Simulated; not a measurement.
All-electron atom: the phosphorus ion P3+ in [Ne] 3s2 (the NIST ground configuration).

All-electron calculation, scalar-relativistic Kohn-Sham, TASK exchange with Perdew-Wang LDA correlation, spin-unpolarised, spherical densities, finite nucleus; meta-GGA in the generalised Kohn-Sham scheme; Fermi nuclear charge, rms radius 3.1889 fm. Program: a radial shooting solver on a logarithmic mesh with Libxc functionals.

Energy parts (hartree):
total: -339.76208
kinetic: 340.62014
electron-nucleus: -793.37592
Hartree: 135.03700
exchange-correlation: -22.04330

Orbitals (lengths in bohr, moments of r in powers of bohr):
| orbital | occ. | eigenvalue (hartree) | <r^4> |
|---|---|---|---|
| 1s | 2 | -78.58065 | 0.0005485 |
| 2s | 2 | -8.02712 | 0.1861 |
| 2p | 6 | -6.14203 | 0.1839 |
| 3s | 2 | -1.68505 | 16.57 |

The highest occupied level is 3s at -45.853 eV. For comparison, the ionisation energy in NIST's Atomic Spectra Database is 51.444 eV (measured). In exact Kohn-Sham theory the highest level is minus the ionisation energy, but local and semilocal functionals leave it too shallow, through self-interaction and a potential that decays too fast; potentials with the right tail come closer. The density falls to 0.001 e/bohr^3 at r = 3.10 bohr.

Empty levels of this run are not shown, since the potential may be unsettled where no density lies.

Time and hardware: the calculation behind this took 0.2 s on one thread (processor not recorded).
